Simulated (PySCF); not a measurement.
H5AsSi, triplet, at the geometry of the source list (a higher spin typed on purpose: for a closed-shell molecule this is an excited state); PySCF with PBE0/cc-pVDZ.

A correct input:

The PySCF input:
```python
from pyscf import gto, scf, dft

mol = gto.Mole()
mol.atom = '''
    Si   -0.828300    0.081700   -0.090000
    As    1.411700   -0.167400   -0.658300
    H    -1.659200   -0.687700   -1.026200
    H    -1.225100    1.489800   -0.207900
    H    -1.181800   -0.359800    1.266700
    H     1.636600   -1.228700    0.384600
    H     1.846200    0.872100    0.331000
'''
mol.basis = 'cc-pvdz'
mol.charge = 0
mol.spin = 2
mol.verbose = 3
mol.build()

mf = dft.UKS(mol)
mf.xc = 'pbe0'
mf.kernel()
```

It converges to -2527.72048 Eh.

Edit:
```diff
 mf = dft.UKS(mol)
-mf.xc = 'pbe0'
+mf.xc = '25*HF + 0.75*PBE, PBE'
 mf.kernel()
```

Question: What happens when this is run?

Answer: Exact exchange was typed in per cent. The run doesn't converge: `SCF not converged.`.

Edit:
```diff
 mf = dft.UKS(mol)
-mf.xc = 'pbe0'
+mf = mf.define_xc_('0.25*HF + 0.75*PBE, PBE', xctype='GGA')
 mf.kernel()
```

Question: Predict the outcome of the edited job.

Answer: The hybrid was given through define_xc_ with an HF term. The run ends without an error, but the exact-exchange term is dropped: -2501.93208 Eh against -2527.72048 Eh for the correct input.
